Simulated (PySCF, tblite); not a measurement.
Isomers of C5H7PS. Method: GFN2-xTB as coded in tblite; computed harmonic values from a numerical Hessian at the method's own geometry, unscaled. The method is semi-empirical: single wavenumbers can be off by several per cent or more. Modes of hydrogen on phosphorus can be 10 to 20 % off. One conformer each.

Electronic energies: PBE0/pcSseg-1 single points on the GFN2-xTB geometries (PySCF, gas phase).

```json
{"SMILES": "CPc1ccsc1", "electronic energy, lowest = 0 (kcal/mol)": "7.8"}
{"SMILES": "S=[PH]1C=CCC=C1", "electronic energy, lowest = 0 (kcal/mol)": "10.2"}
{"SMILES": "CCc1cpcs1", "electronic energy, lowest = 0 (kcal/mol)": "2.4"}
{"SMILES": "Cc1cpc(C)s1", "electronic energy, lowest = 0 (kcal/mol)": "0.0"}
```

Task: How do GFN2-xTB zero-point energies change the relative energies?

Result: 
```
         SMILES  ZPE (kcal/mol)  of it from modes above 1550 cm⁻¹  electronic (kcal/mol)  with ZPE, lowest = 0 (kcal/mol)  lowest mode (cm⁻¹)  rings
    Cc1cpc(C)s1            65.4                              30.2                    0.0                              0.0                  80      1
      CCc1cpcs1            66.1                              30.4                    2.4                              3.0                  39      1
      CPc1ccsc1            63.5                              29.6                    7.8                              5.9                  36      1
S=[PH]1C=CCC=C1            64.3                              33.6                   10.2                              9.0                  22      1
```

The zero-point energies span 2.6 kcal/mol, from `CPc1ccsc1` to `CCc1cpcs1`. The order is unchanged.

Task: And how do the electronic energies of GFN2-xTB itself compare?

Result: `Cc1cpc(C)s1` 0.0; `CCc1cpcs1` 2.1; `CPc1ccsc1` 3.1; `S=[PH]1C=CCC=C1` 0.3 kcal/mol, lowest = 0. Against the energies above, taken from the same isomer `Cc1cpc(C)s1`, the largest difference is 9.9 kcal/mol.

Task: What do entropy and thermal enthalpy add at 298.15 K and 1 bar (rigid rotor, harmonic oscillator, one conformer each)?

Result: 
| SMILES | point group | symmetry number | S (cal/(mol K)) | H − H(0) (kcal/mol) | ZPE + H − H(0) − TS (kcal/mol) |
| --- | --- | --- | --- | --- | --- |
| Cc1cpc(C)s1 | Cs | 1 | 89.4 | 5.76 | 44.5 |
| CCc1cpcs1 | C1 | 1 | 87.6 | 5.37 | 45.4 |
| CPc1ccsc1 | C1 | 1 | 89.1 | 5.54 | 42.5 |

Not tabulated: `S=[PH]1C=CCC=C1` (lowest mode only 22 cm⁻¹).

Wall time of the runs with 14 atoms in the input, where recorded: PBE0/pcSseg-1 NMR shielding in PySCF (4 runs), 31 to 77 s each. They ran on one thread of Arm Neoverse N1 (where recorded). Each time covers all that its run computed. Some hosts were shared, so the times are rough.
